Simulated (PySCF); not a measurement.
**EPR parameters of C7H10F**

Compound: C7H10F (doublet state).
Z-matrix (Å and degrees, GFN2-xTB geometry), rows numbered from 1:
```
C 
C   1  1.4890
C   2  1.3263  1  127.69
C   3  1.5157  2  112.38  1  -177.64
C   4  1.4771  3  108.01  2   106.38
F   5  1.3495  4  117.81  3    92.09
C   4  1.5449  3  102.82  2   -12.73
C   2  1.5053  1  120.75  3  -179.77
H   1  1.0900  2  110.31  3  -118.43
H   1  1.0900  2  110.07  3   122.94
H   1  1.0869  2  110.94  3     2.25
H   3  1.0758  2  126.64  1    -1.81
H   4  1.0930  3  111.99  2  -133.87
H   5  1.0772  4  123.30  3   -58.18
H   7  1.0893  4  109.17  3  -100.69
H   7  1.0883  4  111.33  3   139.90
H   8  1.0932  2  109.79  1    69.65
H   8  1.0910  2  111.75  1   -49.42
```

The hyperfine couplings belong to this conformer and change with its torsions.

The species is `[C@@H]1(C=C(C)CC1)[CH]F` [radical].

Level of theory: PySCF 2.14.0, UKS B3LYP, pcH-1 on C F H, non-relativistic, mean-field spin-orbit, GIAO. The structure is a single GFN2-xTB conformer in the gas phase; no vibrational or solvent corrections. A GFN2-xTB geometry isn't a minimum of the functional, and hyperfine couplings can be far from their values at a DFT geometry. No stability test was run, so a lower SCF solution isn't excluded.

* g1, g2, g3: 2.00205, 2.00397, 2.00473
* g_iso: 2.00358
* Form of g: rhombic: the two nearest values differ by 28 % of g3 − g1
* ⟨S²⟩: 0.7540 (exact 0.7500)
* α and β electrons: 31, 30
* HOMO–LUMO gap, α and β orbitals: 5.54, 5.46 eV
* Total energy: -372.55517 Eh

Hyperfine couplings atom by atom, in G; T1 to T3 are the principal values of the dipolar part; ρ(0) is the spin density at the nucleus (MHz turned into gauss with g_iso; 10 G = 1 mT):

```csv
atom,isotope,a_iso,T1,T2,T3,Mulliken spin population,ρ(0) (bohr⁻³)
C1,13C,0.6,-0.2,-0.1,0.3,0.00,0.0015
C2,13C,1.9,-2.1,-1.7,3.7,0.06,0.0047
C3,13C,20.9,-3.3,-1.2,4.4,0.01,0.0521
C4,13C,-6.8,-0.9,-0.4,1.3,-0.06,-0.0170
C5,13C,58.3,-29.8,-28.8,58.6,0.93,0.1455
F6,19F,57.5,-95.0,-81.8,176.8,0.07,0.0383
C7,13C,8.3,-1.0,-0.9,1.9,0.01,0.0206
C8,13C,-0.9,-0.2,0.0,0.2,0.00,-0.0022
H9,1H,1.5,-0.3,-0.3,0.6,0.00,0.0009
H10,1H,3.5,-0.3,-0.2,0.6,0.01,0.0022
H11,1H,0.0,-0.3,-0.3,0.6,0.00,0.0000
H12,1H,-0.6,-1.4,-0.7,2.1,0.00,-0.0004
H13,1H,4.9,-1.9,-1.7,3.6,0.00,0.0031
H14,1H,-14.6,-13.1,-0.9,14.1,-0.04,-0.0091
H15,1H,0.2,-0.9,-0.6,1.4,0.00,0.0001
H16,1H,-0.4,-2.0,-0.9,2.8,0.00,-0.0003
H17,1H,1.3,-0.6,-0.4,1.0,0.00,0.0008
H18,1H,0.4,-0.5,-0.2,0.7,0.00,0.0003
```

The Mulliken spin populations are largest on C5 (+0.93), F6 (+0.07) and C2 (+0.06). No atom but C5 exceeds +0.15. The angles at C5 add up to 353.8°, so it is slightly pyramidal.

Axes: g2 points within 10° of the C5–F6 bond.

Under fast tumbling the dipolar parts average out, and these isotropic splittings remain (the largest six): 1 × 19F (F6, I = 1/2, 2 lines) with 5.75 mT, 1 × 1H (H14, I = 1/2, 2 lines) with 1.46 mT, 1 × 1H (H13, I = 1/2, 2 lines) with 0.49 mT, 3 × 1H (H9/H10/H11, I = 1/2, 4 lines) with 0.17 mT, 1 × 1H (H17, I = 1/2, 2 lines) with 0.13 mT and 1 × 1H (H12, I = 1/2, 2 lines) with 0.06 mT.

Class means assume fast exchange of nuclei equivalent by connectivity; if that motion is slow, each nucleus keeps its own coupling. The three 1H nuclei of mean +4.7 MHz run from 0.1 to 9.7 MHz in the frozen geometry.

The 13C coupling of C5 (163.6 MHz) shows only in satellite lines or after enrichment, since that isotope makes up about 1.07 % of natural carbon.

Examples of negative spin density at the nucleus (bohr⁻³): C4 (-0.0170), H14 (-0.0091) and C8 (-0.0022).

The PySCF run behind this (18 atoms in its input) took 84 s on one thread of Arm Neoverse V1, with a peak memory of 0.97 GiB. The host was shared with other jobs, which can slow a run.
